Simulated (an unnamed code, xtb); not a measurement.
One start, two levels: H8Si5, drawn as [SiH3][Si@@H]1[SiH]=[SiH][SiH2]1.

```xyz
13

Si    -0.9197     1.7294    -1.1635
Si     0.0941    -0.2417    -0.9097
Si     0.3750    -1.4705     1.8969
Si     1.6329    -0.1401     0.6140
Si    -1.0870    -1.5829     0.4285
H      0.0007     2.6705    -1.8183
H     -1.2977     2.2492     0.1589
H     -2.1242     1.5563    -1.9887
H      0.5304    -0.8869    -2.1566
H      0.5278    -2.0421     3.2427
H      1.7735     1.2091     1.1809
H      2.8827    -0.7924     0.1970
H     -2.3884    -2.2579     0.3181
```
Charge 0, spin multiplicity 1.

With GFN2-xTB (xtb) the first stationary point (minimum) lies 24.6 kcal/mol below the start; the intended bonds are there; point group C1.

Q: What does B3LYP (VWN5)/def2-TZVP, restricted (unnamed code) give from the same start?

A: The same connectivity: the first stationary point (minimum) lies 14.1 kcal/mol below the start; the intended bonds are there; point group C1.
Bonds (Å): Si1–Si2 2.353, Si1–H6 1.485, Si1–H7 1.483, Si1–H8 1.485, Si2–Si4 2.374, Si2–Si5 2.326, Si2–H9 1.490, Si3–Si4 2.321, Si3–Si5 2.151, Si3–H10 1.483, Si4–H11 1.487, Si4–H12 1.486, Si5–H13 1.483; angles (°): Si2–Si1–H6 110.7, Si2–Si1–H7 109.8, Si2–Si1–H8 110.6, H6–Si1–H7 108.8, H6–Si1–H8 108.3, H7–Si1–H8 108.6, Si1–Si2–Si4 115.7, Si1–Si2–Si5 116.6, Si1–Si2–H9 108.9, Si4–Si2–Si5 86.7, Si4–Si2–H9 113.3, Si5–Si2–H9 114.4, Si4–Si3–Si5 92.3, Si4–Si3–H10 133.4 (the first ones only).  Bonds are judged by distance (1.2 times the sum of covalent radii, 1.32 for bridging hydrogen, 1.5 where pieces are held stiffly; atoms across a flat four-ring of two O, N, S or halogen bridges, and doubly bridged s-block atoms, are not joined).
